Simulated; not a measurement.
`[Cl][K]` + H₂S → `[SH][K]` + HCl at 400 K and 1 bar (ligand exchange at a K–Cl bond).

Isolated molecules relaxed with PBE0-D4/def2-TZVP; ΔE leaves out vibrations. CCSD(T)/CBS is the MP2 limit (def2-TZVPP, def2-QZVPP) plus CCSD(T) − MP2 in def2-TZVPP, frozen cores. This one scheme is used for every species. For K outer-core shells are correlated without core-valence functions, which leaves a few kJ/mol of doubt a bond. Scalar relativity is left out up to krypton.

```csv
species,CCSD(T)/CBS energy (Eh),H − E (kJ/mol),S (J/(mol·K))
`[Cl][K]`,-1059.29673,15.2,249.8
H₂S,-398.97279,53.4,215.9
`[SH][K]`,-997.85519,36.6,281.8
HCl,-460.38127,29.6,195.4
```

H − E and S are ideal-gas, rigid-rotor, harmonic terms from PBE0-D4/def2-TZVP. 1 Eh = 2625.50 kJ/mol, R = 8.31446 J/(mol·K).

Problem. By hand: ΔE, ΔH, ΔS and ΔG.

Solution. ΔE = (-997.85519) + (-460.38127) − (-1059.29673) − (-398.97279) = 0.03306 Eh = 86.8 kJ/mol. Δ(H − E) = 36.6 + 29.6 − 15.2 − 53.4 = -2.4, so ΔH = 84.4 kJ/mol. ΔS = 281.8 + 195.4 − 249.8 − 215.9 = 11.5 J/(mol·K). ΔG = 84.4 − 400 × (11.5)/1000 = 79.8 kJ/mol.

Problem. By hand: the equilibrium constant, and the temperature at which ΔG would vanish if ΔH and ΔS stayed fixed.

Solution. log₁₀ K = −ΔG/(RT ln 10) = -10.4. ΔG = 0 at ΔH/ΔS = 7339 K, far beyond where these terms or the molecules hold.

The number of gas molecules stays the same, so ΔS is small and ΔH decides. A doubt of 5 kJ/mol in ΔE shifts log₁₀ K by 0.7 here. These are equilibria of isolated gas molecules and say nothing of rates. Largest T1 diagnostic: 0.009 (customary marks: 0.02 for closed shells, 0.045 for open ones).

Wall-clock times of runs on species here (2 to 3 atoms): PBE0-D4/def2-TZVPP single point (4 runs), 0.2 to 1.7 s each; CCSD(T)/def2-TZVPP single point (4 runs), 0.25 to 2.3 s each; PBE0-D4/def2-TZVP relaxation (4 runs), 0.6 to 7.5 s each; CCSD(T)/def2-QZVPP single point (4 runs), 0.95 to 13 s each; PBE0-D4/def2-TZVP vibrational analysis (4 runs), 1.5 to 13 s each. They ran on 2 threads of AMD EPYC 7R13 (where recorded). Some hosts were shared, so the times are rough. The program was a development build.
